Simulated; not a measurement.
Reactions of C2H8BNSi (`BN[SiH2]C=C`).

Computed with an electronic-structure code on PBE0-D4/def2-TZVP structures; ΔE is electronic, products minus reactants. CBS: MP2 limit from def2 TZ/QZ plus the TZ coupled-cluster correction, frozen cores. This one scheme is used for every species. DFT in def2-TZVPP. B3LYP here is the variant with VWN-RPA as its local correlation; programs differ in this. For Br, Ge, Se outer-core shells are correlated without core-valence functions, which leaves a few kJ/mol of doubt a bond. Scalar relativity is left out up to krypton. Each species was taken in one conformer, which may not be the lowest.

```tsv
reaction	CCSD(T)/CBS(def2) (kJ/mol)
`BN[SiH2]C=C` + HBr → `C=C[SiH2]Br` + `BN`	?
`BN[SiH2]C=C` + `C[SiH2][SiH](Cl)Cl` → `B[SiH2]C` + `C=C[SiH2]N[SiH](Cl)Cl`	88
`BN[SiH2]C=C` + `CC[SeH]` → `B[Se]CC` + `C=C[SiH2]N`	?
`BN[SiH2]C=C` + `O[SiH](F)F` → `C=C[SiH2]O[SiH](F)F` + `BN`	-67
`BN[SiH2]C=C` + `[SiH3][SiH3]` → `B[SiH2][SiH3]` + `C=C[SiH2]N`	157
`BN[SiH2]C=C` + `S[Si](Cl)(Cl)Cl` → `C=CS[Si](Cl)(Cl)Cl` + `BN[SiH3]`	50
`BN[SiH2]C=C` → `C=NB(C)[SiH3]`	?
`BN[SiH2]C=C` + `CN([SiH3])[SiH3]` → `BN[SiH2][SiH3]` + `C=CN(C)[SiH3]`	86
`BN[SiH2]C=C` + `[SH][GeH3]` → `C=C[SiH2][S][GeH3]` + `BN`	-27
`BN[SiH2]C=C` + `O[SiH](O)[SiH3]` → `BO[SiH](O)[SiH3]` + `C=C[SiH2]N`	5
```

Question: Fill in the missing values. (Estimate.)

Answer: the program gave: `BN[SiH2]C=C` + HBr → `C=C[SiH2]Br` + `BN`: -53.8 kJ/mol; `BN[SiH2]C=C` + `CC[SeH]` → `B[Se]CC` + `C=C[SiH2]N`: +40.2 kJ/mol; `BN[SiH2]C=C` → `C=NB(C)[SiH3]`: +97.6 kJ/mol.

Largest T1 diagnostic: 0.015, for `C=NB(C)[SiH3]`.

Wall-clock times of runs on species here (2 to 14 atoms): PBE0-D4/def2-TZVPP single point (25 runs), 0.5 to 6.5 s each on 2 to 4 threads, plus one NVIDIA H100 GPU for 4 of the runs; PBE0-D4/def2-TZVP vibrational analysis (19 runs), 3.5 s to 5.3 min each on 2 to 4 threads, plus one NVIDIA H100 GPU for 2 of the runs. They ran on various AMD EPYC, Arm Neoverse and Intel Xeon processors (where recorded). Some hosts and some GPUs were shared, and the program was a development build.
